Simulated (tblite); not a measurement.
C₅H₁₀BO₂ (doublet state).
Atom-mapped SMILES: `[CH3:1][CH:2][C@H:3]1[CH2:4][CH2:5][O:6][BH:7][O:8]1` (hydrogens: H9, H10, H11 on C1; H12 on C2; H13 on C3; H14, H15 on C4; H16, H17 on C5; H18 on B7)

Computed with GFN2-xTB (tblite), gas phase: L-BFGS steps from a force-field or distance-geometry start until the largest atomic force falls under 0.01 eV/Å.

Geometry at step 18:
```
atom  x, y, z in Å
C1      2.5430    0.4194    0.4494
C2      1.1512   -0.0764    0.5466
C3      0.3020   -0.2649   -0.6616
C4     -0.9295   -1.1563   -0.4300
C5     -1.8464   -0.4963    0.5971
O6     -2.1151    0.8469    0.2513
B7     -1.3237    1.4906   -0.6370
O8     -0.1715    1.0093   -1.1537
H9      2.9975    0.4292    1.4379
H10     3.1409   -0.2222   -0.2119
H11     2.5957    1.4330    0.0292
H12     0.7594   -0.3467    1.5150
H13     0.9051   -0.6918   -1.4810
H14    -1.4747   -1.1945   -1.3793
H15    -0.6515   -2.1621   -0.1081
H16    -2.8085   -1.0254    0.6350
H17    -1.3944   -0.5237    1.5970
H18    -1.6882    2.5383   -1.0076
```

**Question.** Give the atomic forces at this geometry.

**Answer.** 
| atom | Fx (eV/Å) | Fy (eV/Å) | Fz (eV/Å) |
| --- | --- | --- | --- |
| C1 | -0.089 | -0.045 | 0.031 |
| C2 | 0.026 | -0.184 | -0.086 |
| C3 | -0.004 | -0.054 | 0.044 |
| C4 | 0.022 | 0.064 | 0.041 |
| C5 | 0.006 | -0.003 | -0.002 |
| O6 | -0.031 | -0.076 | -0.089 |
| B7 | -0.048 | 0.065 | -0.048 |
| O8 | 0.040 | -0.101 | 0.190 |
| H9 | 0.066 | 0.035 | -0.068 |
| H10 | -0.059 | 0.095 | 0.046 |
| H11 | -0.090 | -0.155 | 0.015 |
| H12 | 0.022 | 0.103 | -0.130 |
| H13 | -0.002 | 0.163 | -0.010 |
| H14 | 0.092 | -0.174 | 0.063 |
| H15 | 0.018 | 0.107 | -0.064 |
| H16 | 0.039 | 0.083 | 0.041 |
| H17 | -0.061 | 0.030 | -0.013 |
| H18 | 0.052 | 0.047 | 0.038 |

The largest, 0.22 eV/Å, acts on O8; the rms over all components is 0.078 eV/Å. The forces sum to zero within rounding, as they must for an isolated molecule in no field.

**Question.** Give the force on O8 in Eh/bohr and in nN.

**Answer.** 0.219 eV/Å ÷ 51.422 = 0.00426 Eh/bohr, and 0.219 eV/Å × 1.602 = 0.35 nN.

**Question.** How far is this geometry from the end of the optimisation?

**Answer.** 0.102 eV above it, and 0.802 Å rms away after alignment. The bonds farthest from their final lengths, with half the difference of the two atoms' forces along the bond (positive lengthens):

```
  bond  now (Å)  final (Å)  force along bond (eV/Å)
 C3–O8    1.446      1.416                    -0.05
 C3–C4    1.538      1.553                    -0.04
C1–H10    1.098      1.088                    -0.04
 C2–C3    1.489      1.481                    -0.05
 C1–H9    1.088      1.096                    -0.01
C1–H11    1.099      1.093                    -0.05
```

The angle farthest from its final value is C3–O8–B7, 117.6° against 120.1°.

Of the 3 listed bonds off by 0.010 Å or more, this force points towards the final length in 2.

The cost below is that of the whole relaxation. On Arm Neoverse V1, one thread, no GPU, shared host with 32 logical CPUs at a one-minute load of 16, this took 0.97 s of wall time.
